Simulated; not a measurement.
The numbers below are computed, except where a source is named.
All-electron atom: the palladium ion Pd2+ in [Kr] 4d6 5d2 (not the ground configuration). Level of theory: scalar-relativistic Kohn-Sham, PBEsol, spin-unpolarised, spherical densities, point nucleus (a radial shooting solver on a logarithmic mesh with Libxc functionals).

Normalised radial functions P(r) = r R(r), r in bohr:

r              3s       4d
0.00308    0.2661   0.0000
0.004821   0.3717   0.0001
0.007486   0.4893   0.0004
0.01172    0.5897   0.0014
0.01834    0.5935   0.0046
0.02848    0.3837   0.0146
0.04457   -0.1397   0.0436
0.06976   -0.8111   0.1162
0.1083    -0.9756   0.2560
0.1695     0.0395   0.4367
0.2653     1.5335   0.4700
0.412      1.6863   0.1067
0.6449     0.6657  -0.5737
1.009      0.0813  -0.9629
1.567      0.0022  -0.7239
2.453      0.0000  -0.2657
3.839      0.0000  -0.0403
5.961      0.0000  -0.0016
9.33       0.0000  0.0000

3s: eigenvalue -679.55 eV, 2 radial nodes at r = 0.0404, 0.168 bohr, <r> = 0.379 bohr, 90 % of the charge inside 0.559 bohr. 4d: eigenvalue -42.031 eV, 1 radial node at r = 0.445 bohr, <r> = 1.26 bohr, 90 % of the charge inside 1.94 bohr.

The run behind this took 0.09 s of wall time on one thread (processor not recorded).
